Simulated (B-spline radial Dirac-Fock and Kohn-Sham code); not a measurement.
**How the binding energies of Pu⁵²⁺ add up**

System: Pu⁵²⁺, [Kr] 4d6; nuclear rms radius 5.8948 fm (A = 244).

Calculated with an atomic code on a B-spline grid, using multi-electron Dirac-Fock with separately optimised hole states, Breit and Lamb-shift corrections added in first order. Electron correlation is not included. Energies are counted from the vacuum level.

All terms are in eV, carry their sign (relaxation lowers the binding energy) and add up to the binding energy; ⟨r⟩ is the mean radius of the orbital in the initial state.

| subshell | −ε (Koopmans) | relaxation | Breit | QED | binding energy | ⟨r⟩ (bohr) |
| --- | --- | --- | --- | --- | --- | --- |
| K (1s) | 125372.4 | -71.84 | -519.66 | -276.74 | 124504.2 | 0.013 |
| L1 (2s) | 25973.9 | -30.25 | -66.64 | -46.48 | 25830.5 | 0.055 |
| L2 (2p1/2) | 25135.0 | -35.95 | -108.95 | -4.14 | 24986.0 | 0.044 |
| L3 (2p3/2) | 20867.0 | -29.78 | -57.95 | -6.19 | 20773.1 | 0.055 |
| M1 (3s) | 8612.5 | -8.49 | -14.44 | -11.17 | 8578.4 | 0.141 |
| M2 (3p1/2) | 8237.8 | -9.63 | -23.42 | -1.35 | 8203.4 | 0.132 |
| M3 (3p3/2) | 7214.8 | -7.70 | -12.07 | -1.75 | 7193.3 | 0.150 |
| M4 (3d3/2) | 6636.8 | -10.17 | -10.50 | 0.73 | 6616.9 | 0.129 |
| M5 (3d5/2) | 6432.5 | -9.38 | -7.18 | 0.23 | 6416.2 | 0.135 |
| N1 (4s) | 3901.1 | -1.40 | -4.57 | -3.55 | 3891.6 | 0.288 |
| N2 (4p1/2) | 3726.0 | -1.56 | -7.23 | -0.41 | 3716.8 | 0.283 |
| N3 (4p3/2) | 3397.7 | -1.23 | -3.65 | -0.57 | 3392.2 | 0.310 |
| N4,5 (4d) | 3101.2 | -1.34 | -2.39 | 0.12 | 3097.6 | 0.305 |

For the deepest level, K (1s), the Breit terms make up -0.417 % of the binding energy, QED -0.222 % and orbital relaxation -0.058 %.

Spin-orbit splittings: 2p 4212.9 eV, 3p 1010.1 eV, 3d 200.7 eV, 4p 324.6 eV.

Going to the tabulated ground configuration of the next ion removes an electron from N4,5 (4d), computed at 3097.6 eV. NIST lists 3072 ± 4 eV as the ionisation energy of this species (theoretical), -25.60 eV from the computed value. Where a p, d or f shell is open in either ion the computed value averages over both j values and all terms, while the table refers to the lowest levels; that difference holds spin-orbit splitting (largest in heavy or highly charged ions), term energies where several electrons share open shells, and correlation, and it can reach 10 % or more.
